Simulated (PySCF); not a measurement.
Compound: C7H10.
Cartesian coordinates in Å at the GFN2-xTB level; atoms count from 1:
```
atom  x, y, z in Å
C1    -0.940   -0.188    2.560
C2    -1.023   -0.145    1.245
C3     0.161   -0.134    0.314
C4     0.127   -1.384   -0.530
C5     0.267   -1.429   -1.841
C6     0.122    1.120   -0.511
C7     1.099    2.004   -0.567
H8    -1.816   -0.197    3.187
H9     0.010   -0.214    3.070
H10   -1.987   -0.119    0.754
H11    1.082   -0.150    0.909
H12   -0.021   -2.295    0.037
H13    0.238   -2.361   -2.380
H14    0.424   -0.541   -2.430
H15   -0.793    1.274   -1.067
H16    2.018    1.871   -0.020
H17    1.025    2.899   -1.163
```

Computed with CAM-B3LYP/def2-SVPD in PySCF (dipole) on a GFN2-xTB geometry, gas phase.

Masses are those of the commonest isotopes; rigid-rotor values at the optimised geometry. The values belong to one conformer with, in the numbering `[CH2:1]=[CH:2][CH:3]([CH:4]=[CH2:5])[CH:6]=[CH2:7]`, C1–C2–C3–C4 117°, C2–C3–C4–C5 131°, C2–C3–C6–C7 123°.

Problem. What are A, B and C (MHz)?

Solution. Ia = 162.19, Ib = 228.61, Ic = 357.46 u·Å²; 505379 MHz·u·Å²/I gives A = 3116, B = 2211, C = 1414 MHz.

Problem. Classify the top.

Solution. An asymmetric top. Ray's parameter κ = (2B − A − C)/(A − C) = -0.064; −1 is the prolate and +1 the oblate limit.

Problem. Is it planar, by Δ = Ic − Ia − Ib?

Solution. Not planar: Δ = Ic − Ia − Ib = -33.34 u·Å². For a rigid frame Δ = −2 Σ m c², so Σ m c² = 16.67 u·Å² lies off the ab plane: 9.93 from hydrogen and 6.74 from heavier atoms. The atom farthest from that plane is 1.48 Å away.

Problem. List the rotational levels J(Ka,Kc) to J = 5 (MHz).

Solution. Above 0(0,0):
J = 1: 1(0,1) 3624, 1(1,1) 4530, 1(1,0) 5327
J = 2: 2(0,2) 10531, 2(1,2) 10982, 2(1,1) 13372, 2(2,1) 16088, 2(2,0) 16431
J = 3: 3(0,3) 20314, 3(1,3) 20477, 3(1,2) 25155, 3(2,2) 26962, 3(2,1) 28394, 3(3,1) 33663, 3(3,0) 33766
J = 4: 4(0,4) 32853, 4(1,4) 32901, 4(1,3) 40240, 4(2,3) 41180, 4(2,2) 44547, 4(3,2) 48641, 4(3,1) 49270, 4(4,1) 57383, 4(4,0) 57408
J = 5: 5(0,5) 48177, 5(1,5) 48190, 5(1,4) 58174, 5(2,4) 58554, 5(2,3) 64535, 5(3,3) 67256, 5(3,2) 69220, 5(4,2) 76254, 5(4,1) 76463, 5(5,1) 87307, 5(5,0) 87313
The levels of one J sum to (2J + 1)J(J + 1)(A + B + C)/3.

The dipole components are |μa| = 0.05 D, |μb| = 0.03 D, |μc| = 0.04 D.

GFN2-xTB frequencies: not computed here. No vibrational averaging or centrifugal distortion is included, and the geometry carries the error of its method.

The TDDFT CAM-B3LYP/def2-SVPD run behind this (17 atoms in its input) took 60 s of wall time on one thread (processor not recorded).
